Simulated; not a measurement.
**Nudged elastic band run: H$_{6}$OW**

Input:

```yaml
crystal:
  periodic: [false, false, false]
  atoms:
    - { symbol: W, position_ang: [0.330684, 0.054404, -0.028727] }
    - { symbol: H, position_ang: [-0.033708, -0.91471, 1.257445] }
    - { symbol: O, position_ang: [2.097284, -0.035163, 0.583235] }
    - { symbol: H, position_ang: [2.589429, -0.432263, 1.284764] }
    - { symbol: H, position_ang: [-0.167, 1.683275, -0.101528] }
    - { symbol: H, position_ang: [-1.066489, 0.392559, 0.833156] }
    - { symbol: H, position_ang: [-0.76506, -1.190022, -0.273997] }
    - { symbol: H, position_ang: [0.252061, -0.50998, -1.635647] }
basis:
  gaussian: { orbitals: def2-SVP }
hamiltonian:
  xc: hf
neb:
  order_check: false
  images: 7
  f_tol: 0.05
  max_iterations: 60
  final_atoms:
    - { symbol: W, position_ang: [-0.27948197, 0.16804391, -0.26843317] }
    - { symbol: H, position_ang: [1.74727696, -0.12793705, 1.81911097] }
    - { symbol: O, position_ang: [1.62651555, -0.34863235, 0.90616515] }
    - { symbol: H, position_ang: [2.18225597, -1.08524234, 0.69341888] }
    - { symbol: H, position_ang: [-0.06029901, 1.71173793, 0.48543415] }
    - { symbol: H, position_ang: [-1.92618808, -0.0024505, -0.75649592] }
    - { symbol: H, position_ang: [-0.80705603, -1.16836569, 0.6717536] }
    - { symbol: H, position_ang: [0.75417762, -0.09905392, -1.63225266] }
  initial_path:
    images:
      - { positions_ang: [[0.330684, 0.054404, -0.028727], [-0.033708, -0.91471, 1.257445], [2.097284, -0.035163, 0.583235], [2.589429, -0.432263, 1.284764], [-0.167, 1.683275, -0.101528], [-1.066489, 0.392559, 0.833156], [-0.76506, -1.190022, -0.273997], [0.252061, -0.50998, -1.635647]] }
      - { positions_ang: [[0.24873194, 0.04741038, -0.01906025], [0.1828978, -0.6927562, 1.37821892], [2.05726687, -0.05129871, 0.66655362], [2.49479954, -0.59209311, 1.18587115], [-0.0964332, 1.69814456, -0.07391309], [-1.22809901, 0.3291222, 0.6379118], [-0.60117393, -1.31499005, -0.20276066], [0.17921099, -0.37543908, -1.65412049]] }
      - { positions_ang: [[0.16677988, 0.04041676, -0.0093935], [0.3995036, -0.4708024, 1.49899284], [2.01724975, -0.06743442, 0.74987224], [2.40017008, -0.75192322, 1.0869783], [-0.0258664, 1.71301413, -0.04629818], [-1.38970902, 0.26568541, 0.4426676], [-0.43728785, -1.4399581, -0.13152432], [0.10636097, -0.24089815, -1.67259399]] }
      - { positions_ang: [[0.08482781, 0.03342314, 0.00027325], [0.61610939, -0.2488486, 1.61976676], [1.97723262, -0.08357013, 0.83319086], [2.30554061, -0.91175334, 0.98808545], [0.04470041, 1.72788369, -0.01868327], [-1.55131903, 0.20224861, 0.24742341], [-0.27340178, -1.56492615, -0.06028798], [0.03351096, -0.10635723, -1.69106748]] }
      - { positions_ang: [[0.00287575, 0.02642952, 0.00994], [0.83271519, -0.0268948, 1.74054068], [1.93721549, -0.09970584, 0.91650947], [2.21091115, -1.07158345, 0.8891926], [0.11526721, 1.74275325, 0.00893164], [-1.71292904, 0.13881182, 0.05217921], [-0.10951571, -1.68989421, 0.01094836], [-0.03933906, 0.0281837, -1.70954097]] }
      - { positions_ang: [[-0.06771368, 0.06183312, -0.05965329], [1.06135563, -0.05215536, 1.76018326], [1.85954051, -0.16193747, 0.91392339], [2.20374736, -1.07499817, 0.84024917], [0.07137566, 1.73499942, 0.12805727], [-1.7662438, 0.10349624, -0.14998958], [-0.28390079, -1.55951208, 0.17614967], [0.15904011, -0.00362571, -1.69021889]] }
      - { positions_ang: [[-0.13830311, 0.09723672, -0.12924658], [1.28999607, -0.07741592, 1.77982583], [1.78186552, -0.22416909, 0.91133731], [2.19658356, -1.07841289, 0.79130574], [0.0274841, 1.72724559, 0.2471829], [-1.81955856, 0.06818066, -0.35215836], [-0.45828587, -1.42912995, 0.34135098], [0.35741928, -0.03543511, -1.67089682]] }
      - { positions_ang: [[-0.20889254, 0.13264032, -0.19883988], [1.51863651, -0.10267649, 1.7994684], [1.70419053, -0.28640072, 0.90875123], [2.18941976, -1.08182761, 0.74236231], [-0.01640745, 1.71949176, 0.36630852], [-1.87287332, 0.03286508, -0.55432714], [-0.63267095, -1.29874782, 0.50655229], [0.55579845, -0.06724451, -1.65157474]] }
      - { positions_ang: [[-0.27948197, 0.16804391, -0.26843317], [1.74727696, -0.12793705, 1.81911097], [1.62651555, -0.34863235, 0.90616515], [2.18225597, -1.08524234, 0.69341888], [-0.06029901, 1.71173793, 0.48543415], [-1.92618808, -0.0024505, -0.75649592], [-0.80705603, -1.16836569, 0.6717536], [0.75417762, -0.09905392, -1.63225266]] }
```

Launched with:

```bash
$ dft run input.yaml --threads 1 --pin off --max-ram 2048MiB --backend cpu --events-out ev --progress --plain --runs-dir out
```

Output, in part (warnings, iteration lines, the closing report on the highest movable image, with atoms numbered from 0):

```
NEB end point (image 0): max|allowed force component| = 5.440e-3 eV/Å (the criterion of neb.relax_end_points is 1.000e-2)
NEB end point (image 8): max|allowed force component| = 4.559e-3 eV/Å (the criterion of neb.relax_end_points is 1.000e-2)
NEB iter   1: max|band force component| = 8.121e0 eV/Å  barrier→ = 6.4018 eV  barrier← = 5.2496 eV  Δτ_max = 0.2000 Å  (1546 SCF iters)
NEB iter   2: max|band force component| = 2.470e0 eV/Å  barrier→ = 4.4537 eV  barrier← = 3.3015 eV  Δτ_max = 0.2000 Å  (395 SCF iters)
NEB iter   3: max|band force component| = 5.520e0 eV/Å  barrier→ = 4.0655 eV  barrier← = 2.9133 eV  Δτ_max = 0.1010 Å  (360 SCF iters)
NEB iter   4: max|band force component| = 8.843e-1 eV/Å  barrier→ = 3.8911 eV  barrier← = 2.7389 eV  Δτ_max = 0.1959 Å  (358 SCF iters)
NEB iter   5: max|band force component| = 9.968e-1 eV/Å  barrier→ = 4.3216 eV  barrier← = 3.1694 eV  Δτ_max = 0.1021 Å  (377 SCF iters)
NEB iter   6: max|band force component| = 1.377e0 eV/Å  barrier→ = 3.9301 eV  barrier← = 2.7779 eV  Δτ_max = 0.0503 Å  (374 SCF iters)
NEB iter   7: max|band force component| = 1.233e0 eV/Å  barrier→ = 3.7175 eV  barrier← = 2.5653 eV  Δτ_max = 0.1002 Å  (344 SCF iters)
NEB iter   8: max|band force component| = 1.125e0 eV/Å  barrier→ = 3.3312 eV  barrier← = 2.1790 eV  Δτ_max = 0.0498 Å  (365 SCF iters)
NEB iter   9: max|band force component| = 1.279e0 eV/Å  barrier→ = 3.1743 eV  barrier← = 2.0221 eV  Δτ_max = 0.0251 Å  (337 SCF iters)
NEB iter  10: max|band force component| = 1.099e0 eV/Å  barrier→ = 3.1051 eV  barrier← = 1.9529 eV  Δτ_max = 0.0504 Å  (341 SCF iters)
NEB iter  11: max|band force component| = 1.019e0 eV/Å  barrier→ = 2.9872 eV  barrier← = 1.8350 eV  Δτ_max = 0.1010 Å  (377 SCF iters)
NEB iter  12: max|band force component| = 1.439e0 eV/Å  barrier→ = 2.7656 eV  barrier← = 1.6134 eV  Δτ_max = 0.1008 Å  (370 SCF iters)
NEB iter  13: max|band force component| = 1.396e0 eV/Å  barrier→ = 2.8800 eV  barrier← = 1.7278 eV  Δτ_max = 0.2000 Å  (360 SCF iters)
NEB iter  14: max|band force component| = 1.715e0 eV/Å  barrier→ = 3.8827 eV  barrier← = 2.7305 eV  Δτ_max = 0.2000 Å  (384 SCF iters)
NEB iter  15: max|band force component| = 1.851e0 eV/Å  barrier→ = 4.1270 eV  barrier← = 2.9748 eV  Δτ_max = 0.1026 Å  (372 SCF iters)
NEB iter  16: max|band force component| = 2.440e0 eV/Å  barrier→ = 3.5402 eV  barrier← = 2.3880 eV  Δτ_max = 0.0504 Å  (368 SCF iters)
NEB iter  17: max|band force component| = 2.117e0 eV/Å  barrier→ = 3.3244 eV  barrier← = 2.1722 eV  Δτ_max = 0.0504 Å  (351 SCF iters)
NEB iter  18: max|band force component| = 1.918e0 eV/Å  barrier→ = 3.0136 eV  barrier← = 1.8614 eV  Δτ_max = 0.1001 Å  (357 SCF iters)
NEB iter  19: max|band force component| = 2.630e0 eV/Å  barrier→ = 2.6942 eV  barrier← = 1.5420 eV  Δτ_max = 0.0501 Å  (356 SCF iters)
NEB iter  20: max|band force component| = 1.231e0 eV/Å  barrier→ = 2.4996 eV  barrier← = 1.3474 eV  Δτ_max = 0.1018 Å  (355 SCF iters)
NEB iter  21: max|band force component| = 8.885e-1 eV/Å  barrier→ = 2.2945 eV  barrier← = 1.1422 eV  Δτ_max = 0.2000 Å  (365 SCF iters)
NEB iter  22: max|band force component| = 7.812e-1 eV/Å  barrier→ = 2.1487 eV  barrier← = 0.9965 eV  Δτ_max = 0.2000 Å  (394 SCF iters)
NEB iter  23: max|band force component| = 6.352e-1 eV/Å  barrier→ = 2.3532 eV  barrier← = 1.2010 eV  Δτ_max = 0.1954 Å  (372 SCF iters)
NEB iter  24: max|band force component| = 6.825e-1 eV/Å  barrier→ = 2.6268 eV  barrier← = 1.4746 eV  Δτ_max = 0.0993 Å  (368 SCF iters)
NEB iter  25: max|band force component| = 1.767e0 eV/Å  barrier→ = 2.5406 eV  barrier← = 1.3884 eV  Δτ_max = 0.0500 Å  (363 SCF iters)
NEB iter  26: max|band force component| = 5.005e-1 eV/Å  barrier→ = 2.6212 eV  barrier← = 1.4690 eV  Δτ_max = 0.1005 Å  (358 SCF iters)
NEB iter  27: max|band force component| = 2.851e0 eV/Å  barrier→ = 2.7566 eV  barrier← = 1.6044 eV  CI = image 1  Δτ_max = 0.2000 Å  (376 SCF iters)
NEB iter  28: max|band force component| = 2.716e0 eV/Å  barrier→ = 2.3837 eV  barrier← = 1.2315 eV  CI = image 1  Δτ_max = 0.2000 Å  (401 SCF iters)
NEB iter  29: max|band force component| = 3.509e0 eV/Å  barrier→ = 1.9156 eV  barrier← = 0.7634 eV  CI = image 1  Δτ_max = 0.2000 Å  (369 SCF iters)
NEB iter  30: max|band force component| = 2.372e0 eV/Å  barrier→ = 1.7163 eV  barrier← = 0.5641 eV  CI = image 2  Δτ_max = 0.2000 Å  (408 SCF iters)
NEB iter  31: max|band force component| = 1.931e0 eV/Å  barrier→ = 1.8685 eV  barrier← = 0.7163 eV  CI = image 3  Δτ_max = 0.1987 Å  (355 SCF iters)
NEB iter  32: max|band force component| = 3.311e0 eV/Å  barrier→ = 2.4065 eV  barrier← = 1.2542 eV  CI = image 1  Δτ_max = 0.2000 Å  (389 SCF iters)
NEB iter  33: max|band force component| = 4.187e0 eV/Å  barrier→ = 2.0115 eV  barrier← = 0.8593 eV  CI = image 1  Δτ_max = 0.2000 Å  (378 SCF iters)
NEB iter  34: max|band force component| = 3.898e0 eV/Å  barrier→ = 1.9759 eV  barrier← = 0.8237 eV  CI = image 1  Δτ_max = 0.1423 Å  (358 SCF iters)
NEB iter  35: max|band force component| = 2.052e0 eV/Å  barrier→ = 2.8532 eV  barrier← = 1.7010 eV  CI = image 1  Δτ_max = 0.2000 Å  (356 SCF iters)
NEB iter  36: max|band force component| = 1.171e0 eV/Å  barrier→ = 3.1707 eV  barrier← = 2.0185 eV  CI = image 1  Δτ_max = 0.1969 Å  (361 SCF iters)
NEB iter  37: max|band force component| = 6.781e-1 eV/Å  barrier→ = 3.0690 eV  barrier← = 1.9168 eV  CI = image 1  Δτ_max = 0.1951 Å  (355 SCF iters)
NEB iter  38: max|band force component| = 6.498e-1 eV/Å  barrier→ = 3.0329 eV  barrier← = 1.8807 eV  CI = image 1  Δτ_max = 0.1981 Å  (406 SCF iters)
NEB iter  39: max|band force component| = 1.388e0 eV/Å  barrier→ = 3.0309 eV  barrier← = 1.8787 eV  CI = image 1  Δτ_max = 0.1013 Å  (420 SCF iters)
NEB iter  40: max|band force component| = 8.372e-1 eV/Å  barrier→ = 3.0222 eV  barrier← = 1.8700 eV  CI = image 1  Δτ_max = 0.1005 Å  (364 SCF iters)
NEB iter  41: max|band force component| = 3.165e-1 eV/Å  barrier→ = 3.0105 eV  barrier← = 1.8583 eV  CI = image 1  Δτ_max = 0.1995 Å  (371 SCF iters)
NEB iter  42: max|band force component| = 1.712e0 eV/Å  barrier→ = 2.9927 eV  barrier← = 1.8405 eV  CI = image 1  Δτ_max = 0.1000 Å  (369 SCF iters)
NEB iter  43: max|band force component| = 5.375e-1 eV/Å  barrier→ = 2.9715 eV  barrier← = 1.8192 eV  CI = image 1  Δτ_max = 0.2000 Å  (356 SCF iters)
NEB iter  44: max|band force component| = 1.316e0 eV/Å  barrier→ = 2.9475 eV  barrier← = 1.7953 eV  CI = image 1  Δτ_max = 0.1012 Å  (370 SCF iters)
NEB iter  45: max|band force component| = 9.910e-1 eV/Å  barrier→ = 2.9245 eV  barrier← = 1.7723 eV  CI = image 1  Δτ_max = 0.1025 Å  (358 SCF iters)
NEB iter  46: max|band force component| = 3.433e-1 eV/Å  barrier→ = 2.9081 eV  barrier← = 1.7559 eV  CI = image 1  Δτ_max = 0.1985 Å  (372 SCF iters)
NEB iter  47: max|band force component| = 8.584e-1 eV/Å  barrier→ = 2.8976 eV  barrier← = 1.7454 eV  CI = image 1  Δτ_max = 0.1012 Å  (408 SCF iters)
NEB iter  48: max|band force component| = 7.600e-1 eV/Å  barrier→ = 2.8927 eV  barrier← = 1.7405 eV  CI = image 1  Δτ_max = 0.1007 Å  (352 SCF iters)
NEB iter  49: max|band force component| = 6.330e-1 eV/Å  barrier→ = 2.8910 eV  barrier← = 1.7387 eV  CI = image 1  Δτ_max = 0.1011 Å  (377 SCF iters)
NEB iter  50: max|band force component| = 4.712e-1 eV/Å  barrier→ = 2.8900 eV  barrier← = 1.7378 eV  CI = image 1  Δτ_max = 0.0993 Å  (370 SCF iters)
NEB iter  51: max|band force component| = 3.978e-1 eV/Å  barrier→ = 2.8897 eV  barrier← = 1.7375 eV  CI = image 1  Δτ_max = 0.0991 Å  (365 SCF iters)
NEB iter  52: max|band force component| = 2.297e-1 eV/Å  barrier→ = 2.8895 eV  barrier← = 1.7373 eV  CI = image 1  Δτ_max = 0.0996 Å  (369 SCF iters)
NEB iter  53: max|band force component| = 1.599e-1 eV/Å  barrier→ = 2.8895 eV  barrier← = 1.7373 eV  CI = image 1  Δτ_max = 0.0972 Å  (371 SCF iters)
NEB iter  54: max|band force component| = 3.027e-1 eV/Å  barrier→ = 2.8895 eV  barrier← = 1.7373 eV  CI = image 1  Δτ_max = 0.0498 Å  (365 SCF iters)
NEB iter  55: max|band force component| = 2.211e-1 eV/Å  barrier→ = 2.8895 eV  barrier← = 1.7372 eV  CI = image 1  Δτ_max = 0.0197 Å  (345 SCF iters)
NEB iter  56: max|band force component| = 1.394e-1 eV/Å  barrier→ = 2.8895 eV  barrier← = 1.7372 eV  CI = image 1  Δτ_max = 0.0200 Å  (345 SCF iters)
NEB iter  57: max|band force component| = 3.492e-2 eV/Å  barrier→ = 2.8894 eV  barrier← = 1.7372 eV  CI = image 1  Δτ_max = 0.0000 Å  (1582 SCF iters)
Total energy: -3931.03754278 eV, -144.4629651443 hartree
Atom 0 at     0.193556     0.064045    -0.192372 Å, force     0.000879    -0.000674    -0.000682 eV/Å
Atom 1 at     0.858538    -0.899920     1.128850 Å, force     0.001775     0.001295     0.001261 eV/Å
Atom 2 at     1.935901    -0.470540     0.753719 Å, force    -0.001102     0.003615     0.000266 eV/Å
Atom 3 at     2.366714    -0.040039     1.481705 Å, force    -0.001586    -0.004119    -0.001232 eV/Å
Atom 4 at    -0.036632     1.742065     0.100811 Å, force    -0.000291    -0.000016    -0.000402 eV/Å
Atom 5 at    -1.212154     0.287539     0.688212 Å, force     0.000143    -0.000584     0.000130 eV/Å
Atom 6 at    -1.034876    -1.069842    -0.255225 Å, force    -0.000202     0.000375     0.000355 eV/Å
Atom 7 at     0.166153    -0.565208    -1.786999 Å, force     0.000385     0.000107     0.000303 eV/Å
Dipole moment:     0.645679     0.090727     0.423872 e Å
```

The run converged. The profile has 4 maxima (images 1, 3, 5, 7) with wells between them (images 2, 4, 6): this band takes more than one step, which may be the mechanism or a detour left from its start path. Neighbouring images differ by up to 2.9 eV, so the band resolves the path poorly. A vibrational analysis at the climbing image gives one clearly imaginary mode, 1836i cm⁻¹: a first-order saddle point. The orbitals stay closed-shell, which can raise the energy where a bond breaks towards radicals; this wasn't checked here.

Final band (atoms are numbered from 1 in the order of the input):

```json
{"image": "0", "path coordinate (Å)": "0.00", "energy (eV)": "0.00", "W1–H2 (Å)": "1.65", "H2–O3 (Å)": "2.40"}
{"image": "1", "path coordinate (Å)": "1.25", "energy (eV)": "2.89", "W1–H2 (Å)": "1.77", "H2–O3 (Å)": "1.22"}
{"image": "2", "path coordinate (Å)": "2.92", "energy (eV)": "1.30", "W1–H2 (Å)": "2.76", "H2–O3 (Å)": "0.95"}
{"image": "3", "path coordinate (Å)": "4.58", "energy (eV)": "1.69", "W1–H2 (Å)": "2.81", "H2–O3 (Å)": "0.95"}
{"image": "4", "path coordinate (Å)": "6.24", "energy (eV)": "1.42", "W1–H2 (Å)": "2.80", "H2–O3 (Å)": "0.95"}
{"image": "5", "path coordinate (Å)": "7.90", "energy (eV)": "1.45", "W1–H2 (Å)": "3.08", "H2–O3 (Å)": "0.95"}
{"image": "6", "path coordinate (Å)": "9.57", "energy (eV)": "1.29", "W1–H2 (Å)": "2.91", "H2–O3 (Å)": "0.95"}
{"image": "7", "path coordinate (Å)": "11.23", "energy (eV)": "1.31", "W1–H2 (Å)": "2.92", "H2–O3 (Å)": "0.95"}
{"image": "8", "path coordinate (Å)": "12.89", "energy (eV)": "1.15", "W1–H2 (Å)": "2.92", "H2–O3 (Å)": "0.95"}
```

The run took 8.1 min on 1 thread of Arm Neoverse V1, with other jobs on the host, peak memory 0.13 GiB.
